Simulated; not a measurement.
The numbers below are computed, except where a source is named.
Exchange energies: the exact (Fock) value of the Kohn-Sham orbitals and density-functional approximations, in hartree. Species: H 1s1; U59+ [Ar] 3d10 4s2 4p3. Code: a radial shooting solver on a logarithmic mesh with Libxc functionals. Model: non-relativistic Kohn-Sham, PBE, spin-polarised, spherical densities, point nucleus. Every spin shell is full or empty, so the densities are truly spherical. Functionals are evaluated on that one density, not self-consistently.

| functional | H | U59+ |
|---|---|---|
| exact | -0.306825 | -297.407 |
| LDA | -0.26378 | -282.86 |
| RPBE | -0.30702 | -296.75 |
| SOGGA | -0.28776 | -290.60 |
| B86b | -0.30468 | -297.32 |
| EV93 | -0.32003 | -296.86 |
| APBE | -0.30657 | -298.23 |
| TPSS | -0.30755 | -296.28 |
| SCAN | -0.30751 | -297.63 |
| MS2 | -0.30776 | -295.42 |

Time and hardware: of two timed runs behind this, the shorter took 0.07 s of wall time and the longer 0.14 s, on one thread of AMD EPYC 7R43. The hosts were shared with other jobs, which can slow a run.
